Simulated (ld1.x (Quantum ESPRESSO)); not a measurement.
**fermium: ultrasoft pseudisation with PBE, scalar-relativistic reference atom.**

- Element: Fm
- Generator: ld1.x (Quantum ESPRESSO) 7.5
- Type: ultrasoft
- Functional: PBE
- Relativity: scalar-relativistic
- Frozen core: [Rn]
- Valence charge: 14
- Reference configuration: 5f12 6d0 7s0 7p0 (charge +2)
- Partial waves: 7s (bound, empty): rcut 2.00, rcutus 2.45 bohr; 7s channel at -0.45 Ry: rcut 2.00, rcutus 2.45 bohr; 7p (bound, empty): rcut 3.65, rcutus 4.50 bohr; 7p channel at 0.85 Ry: rcut 3.65, rcutus 4.50 bohr; 6d (bound, empty): rcut 3.20, rcutus 3.85 bohr; 6d channel at 1.05 Ry: rcut 3.20, rcutus 3.85 bohr; 5f (bound): rcut 0.95, rcutus 1.05 bohr; 5f channel at -0.65 Ry: rcut 0.95, rcutus 1.05 bohr
- Local potential: all-electron potential smoothed inside 2.75 bohr (lloc = -2)
- Core correction: a·sin(br)/r model core inside 0.85 bohr
- Augmentation charge: built from norm-conserving waves at rcut, not smoothed further

All-electron outer shells of the reference configuration (PBE, scalar-relativistic, ld1.x):

```tsv
shell	level (eV)	outermost node (bohr)	outermost maximum (bohr)
6s	-74.89	0.66	1.14
6p	-39.63	0.76	1.39
5f	-19.69	0.37	0.82
7s	-15.77	1.49	2.88
6d	-13.02	0.91	2.11
7p	-10.02	1.92	3.84
```

Results:

| Property | Result |
| --- | --- |
| Ghost test | ghost state, extra bound levels that the all-electron valence spectrum of the same l lacks: d at -27.7 eV (s, p not tested); a true bound ghost makes a file unfit for plane-wave use (spherical-Bessel basis up to 400 Ry, 20 bohr box) |
| Configuration tests | test run stopped at test 4 of 7 (negative rho), 2 before it not solved; not counted: 5f12 6d0 7s2 7p0 (solver errors, printed error -1831 eV); 5f12 6d0 7s1 7p0 (solver errors, printed error -5.3 eV) |
| Lowest eigenvalue of the overlap operator | -0.17 (p channel); it is negative, so in a basis up to 400 Ry S is not positive definite and the file is unfit for use |

Note: ghost state, extra bound levels that the all-electron valence spectrum of the same l lacks: d at -27.7 eV (s, p not tested). A true bound ghost makes a file unfit for plane-wave use. Its overlap operator is not positive definite in a basis up to 400 Ry (lowest eigenvalue s -0.03, p -0.17), so the file is unfit for use: the generalised eigenproblem breaks down once the basis is large enough, and its test numbers describe a broken file.

Generation and tests took about 6.5 s on one core of a shared server CPU.
